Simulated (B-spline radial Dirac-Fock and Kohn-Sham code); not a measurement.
## Form factor and incoherent scattering function of Es⁴⁸⁺

System: Es⁴⁸⁺ in the configuration [Kr] 4d10 4f5.

The run's input, task.json:

```json
{"items": [{
  "Z": 99,
  "q": 48,
  "cfg": [[1, 0, 2], [2, 0, 2], [2, 1, 6], [3, 0, 2], [3, 1, 6], [3, 2, 10], [4, 0, 2], [4, 1, 6], [4, 2, 10], [4, 3, 5]],
  "A": 252,
  "rrms": 5.8505,
  "do": ["scatter"],
  "s": [0.0, 0.06, 0.08, 0.09, 0.11, 0.13, 0.15, 0.18, 0.21, 0.25, 0.3, 0.35, 0.42, 0.5, 0.59, 0.71, 0.84, 1.0, 1.18, 1.41, 1.67, 1.98, 2.36],
  "pz": [0, 0.1, 0.15, 0.21, 0.31, 0.44, 0.64, 0.94, 1.4, 2.0, 2.9, 4.2, 6.0, 8.8, 13.0, 18.0, 27.0, 39.0, 57.0, 82.0, 120.0],
  "hv_scatter": [1000, 2000, 10000, 17479.3, 50000, 100000, 200000, 500000]
}]}
```

Run with: `python xray_run.py task.json out`

Method: Dirac-Fock densities. Computed with a radial atomic solver. f₀ is the Fourier transform of the spherical electron density, S the Waller-Hartree incoherent function, and s = sin θ/λ.

| s (Å⁻¹) | f₀ | S |
| --- | --- | --- |
| 0 | 51.000 | 0.000 |
| 0.06 | 50.933 | 0.051 |
| 0.08 | 50.881 | 0.090 |
| 0.09 | 50.849 | 0.114 |
| 0.11 | 50.775 | 0.170 |
| 0.13 | 50.686 | 0.237 |
| 0.15 | 50.582 | 0.315 |
| 0.18 | 50.400 | 0.452 |
| 0.21 | 50.186 | 0.612 |
| 0.25 | 49.852 | 0.861 |
| 0.3 | 49.358 | 1.227 |
| 0.35 | 48.785 | 1.649 |
| 0.42 | 47.857 | 2.326 |
| 0.5 | 46.631 | 3.206 |
| 0.59 | 45.073 | 4.307 |
| 0.71 | 42.758 | 5.906 |
| 0.84 | 40.040 | 7.732 |
| 1 | 36.560 | 10.011 |
| 1.18 | 32.685 | 12.506 |
| 1.41 | 28.122 | 15.486 |
| 1.67 | 23.795 | 18.542 |
| 1.98 | 19.920 | 21.812 |
| 2.36 | 16.774 | 25.352 |

f₀ starts at the number of electrons, 51, and has fallen to half at s ≈ 1.57 Å⁻¹. The sum of ⟨r²⟩ over the electrons is 2.536 bohr².
